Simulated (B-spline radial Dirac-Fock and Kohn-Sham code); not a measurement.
## The L3-M45M45 Auger spectrum of Fm⁶²⁺

System: Fm⁶²⁺, configuration [Kr] 4d2.

Input of the calculation (task.json; shells as n, l, electrons):

```json
{"items": [{
  "Z": 100,
  "q": 62,
  "cfg": [[1, 0, 2], [2, 0, 2], [2, 1, 6], [3, 0, 2], [3, 1, 6], [3, 2, 10], [4, 0, 2], [4, 1, 6], [4, 2, 2]],
  "A": 257,
  "rrms": 5.8852,
  "do": ["binding", "quiet", "double"]
}]}
```

Launch: `python xray_run.py task.json out`

The computed values come from a radial B-spline solver: Dirac-Fock ΔSCF + Breit + QED. The two-hole levels come from diagonalising the Coulomb interaction among the jj configurations; intensities are independent-particle Coulomb rates. Kinetic energies are from the vacuum level. Correlation and solid-state effects are left out. Open outer shells are spectators and are not coupled to the holes.

```
kinetic energy (eV)  J  leading jj holes (weight)  leading LS term (weight)  intensity (%)
             7684.7  0                M4M4 (1.00)                ³P0 (0.56)            0.5
             7719.4  2                M4M4 (1.00)                ³F2 (0.65)            2.7
             7980.2  4                M4M5 (1.00)                ¹G4 (0.83)           47.1
             7981.3  1                M4M5 (1.00)                ³P1 (1.00)            0.4
             7987.9  2                M4M5 (1.00)                ³P2 (0.51)            6.1
             8002.2  3                M4M5 (1.00)                ³F3 (1.00)            8.1
             8229.9  0                M5M5 (1.00)                ¹S0 (0.56)            1.5
             8259.9  2                M5M5 (1.00)                ¹D2 (0.48)            7.7
             8272.3  4                M5M5 (1.00)                ³F4 (0.83)           25.9
```

The strongest line, by its leading LS label ¹G4, lies at 7980.2 eV. The mean weight of the leading component is 1.00 in jj and 0.71 in LS coupling, so jj labels describe these levels better.
